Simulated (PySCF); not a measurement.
Geometry:
```json
{"atom": "W1", "x (Å)": "0.006", "y (Å)": "-0.005", "z (Å)": "0.001"}
{"atom": "C2", "x (Å)": "-0.019", "y (Å)": "-0.013", "z (Å)": "2.051"}
{"atom": "S3", "x (Å)": "-0.047", "y (Å)": "-0.017", "z (Å)": "3.599"}
{"atom": "C4", "x (Å)": "0.019", "y (Å)": "0.009", "z (Å)": "-2.049"}
{"atom": "S5", "x (Å)": "0.024", "y (Å)": "0.023", "z (Å)": "-3.596"}
{"atom": "C6", "x (Å)": "2.085", "y (Å)": "-0.004", "z (Å)": "0.020"}
{"atom": "O7", "x (Å)": "3.226", "y (Å)": "-0.004", "z (Å)": "0.031"}
{"atom": "C8", "x (Å)": "-2.072", "y (Å)": "-0.008", "z (Å)": "-0.017"}
{"atom": "O9", "x (Å)": "-3.213", "y (Å)": "-0.011", "z (Å)": "-0.030"}
{"atom": "C10", "x (Å)": "0.002", "y (Å)": "2.073", "z (Å)": "0.012"}
{"atom": "O11", "x (Å)": "-0.002", "y (Å)": "3.214", "z (Å)": "0.019"}
{"atom": "C12", "x (Å)": "0.010", "y (Å)": "-2.084", "z (Å)": "-0.008"}
{"atom": "O13", "x (Å)": "0.012", "y (Å)": "-3.225", "z (Å)": "-0.012"}
```

Geometry: PBE0-D3(BJ)/def2-SVP; GIAO shifts from PySCF 2.14.0 with density-fitted response routines, gas phase, scalar relativity only through the core potential, averaged over equivalent atoms.

At PBE0/pcSseg-1 (def2-TZVP on W) (258 basis functions, 76 s wall time on 1 thread of an Arm Neoverse V2, shared host):
```
        atoms  δ (ppm)
        C2/C4    337.6
C6/C8/C10/C12    212.6
        S3/S5    391.2
O7/O9/O11/O13    418.6
```

Referencing at the same level of theory: TMS for ¹³C (σref 184.41); ³³S (σref 495.66) vs CS2; ¹⁷O (σref 334.56) vs H2O.

Predict the values at B3LYP/pcSseg-1 (def2-TZVP on W) on the same geometry.

Results:


| atoms | δ at B3LYP/pcSseg-1 (def2-TZVP on W) | change |
| --- | --- | --- |
| C2/C4 | 339.0 | +1.4 |
| C6/C8/C10/C12 | 212.3 | -0.3 |
| S3/S5 | 387.4 | -3.8 |
| O7/O9/O11/O13 | 419.3 | +0.7 |

Referencing at the same level of theory: ¹³C (σ = 179.24 ppm) vs TMS; ³³S (σ = 485.41 ppm) against CS2; H2O for ¹⁷O (σ = 334.04 ppm).

The largest change is at S3/S5 (sulfur bonded to C). Cost: 258 basis functions, 56 s wall time on 1 thread of an Arm Neoverse V2, shared host.

W is described by an effective core potential, so it has no shielding of its own here; spin–orbit effects on the atoms bonded to it, which can be large, are absent, and the values of these neighbours are rough. Unscaled 17O shifts of doubly bonded oxygen tend to come out too high, by tens of ppm or more. Experimental scales use liquid or dissolved standards, which lie at an offset from isolated H2O (liquid H2O: subtract about 36 ppm).
